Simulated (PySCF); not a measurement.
# SMILES CC#C[C@H]1C(=O)C(F)=C1F, C₇H₄F₂O

Molfile (atoms numbered from 1):
```
C7H4F2O
     RDKit          3D

 14 14  0  0  0  0  0  0  0  0999 V2000
    2.9978    0.3116    0.5758 C   0  0  0  0  0  0  0  0  0  0  0  0
    1.6141    0.1731    0.1907 C   0  0  0  0  0  0  0  0  0  0  0  0
    0.4682    0.0562   -0.1444 C   0  0  0  0  0  0  0  0  0  0  0  0
   -0.9221   -0.0860   -0.5049 C   0  0  1  0  0  0  0  0  0  0  0  0
   -1.6688   -1.2594    0.2195 C   0  0  0  0  0  0  0  0  0  0  0  0
   -1.5599   -2.4432    0.2128 O   0  0  0  0  0  0  0  0  0  0  0  0
   -2.5085   -0.2494    0.8963 C   0  0  0  0  0  0  0  0  0  0  0  0
   -3.5090   -0.3328    1.7685 F   0  0  0  0  0  0  0  0  0  0  0  0
   -1.8948    0.7745    0.2837 C   0  0  0  0  0  0  0  0  0  0  0  0
   -2.0208    2.0843    0.3216 F   0  0  0  0  0  0  0  0  0  0  0  0
    3.2815   -0.5093    1.2332 H   0  0  0  0  0  0  0  0  0  0  0  0
    3.6343    0.2961   -0.3079 H   0  0  0  0  0  0  0  0  0  0  0  0
    3.1418    1.2544    1.1021 H   0  0  0  0  0  0  0  0  0  0  0  0
   -1.0545   -0.0706   -1.5892 H   0  0  0  0  0  0  0  0  0  0  0  0
  1  2  1  0
  2  3  3  0
  3  4  1  0
  4  5  1  0
  5  6  2  0
  5  7  1  0
  7  8  1  0
  7  9  2  0
  9 10  1  0
  9  4  1  0
  1 11  1  0
  1 12  1  0
  1 13  1  0
  4 14  1  6
M  END
```

Theory: PySCF 2.14.0, GIAO CAM-B3LYP/pcSseg-1 magnetisability, rotational g tensor and spin-rotation constants, non-relativistic, gas phase. Geometry: GFN2-xTB.

**Question.** Give the nuclear spin-rotation constants along the inertial axes (H = +C I·J) beside the isotropic shieldings.

**Answer.** Rotational constants 1.9711, 0.8342, 0.6607 GHz. A star marks the isotopologue with that one atom substituted, in its own axes.
| atom | isotope | Caa (kHz) | Cbb (kHz) | Ccc (kHz) | mean (kHz) | σ (ppm) |
| --- | --- | --- | --- | --- | --- | --- |
| F8 | 19F | 1.565 | 1.240 | 0.393 | 1.066 | 303.8 |
| F10 | 19F | 2.329 | 1.375 | 0.355 | 1.353 | 274.7 |
| H11 | 1H | -0.214 | -0.028 | -0.035 | -0.093 | 29.8 |
| H12 | 1H | -0.086 | -0.090 | -0.030 | -0.068 | 29.7 |
| H13 | 1H | -0.213 | -0.010 | -0.051 | -0.091 | 29.8 |
| H14 | 1H | -0.237 | -0.094 | 0.041 | -0.097 | 28.0 |
| C1 | 13C* | 0.231 | 0.102 | 0.080 | 0.138 | 181.7 |
| C2 | 13C* | 0.210 | 0.298 | 0.204 | 0.237 | 92.4 |
| C3 | 13C* | 0.144 | 0.291 | 0.191 | 0.209 | 106.7 |
| C4 | 13C* | 0.388 | 0.134 | 0.133 | 0.218 | 138.9 |
| C5 | 13C* | 0.898 | 0.322 | 0.227 | 0.482 | 0.8 |
| O6 | 17O* | -0.821 | -0.782 | -0.123 | -0.575 | -230.3 |
| C7 | 13C* | 0.605 | 0.337 | 0.184 | 0.376 | 43.6 |
| C9 | 13C* | 0.743 | 0.399 | 0.205 | 0.449 | 5.0 |

For the geometry as given, no vibrational averaging.

Timing: the PySCF run behind this (14 atoms in its input) took 73 s of wall time on one thread of Arm Neoverse V1, with a peak memory of 1 GiB. The host was shared with other jobs.
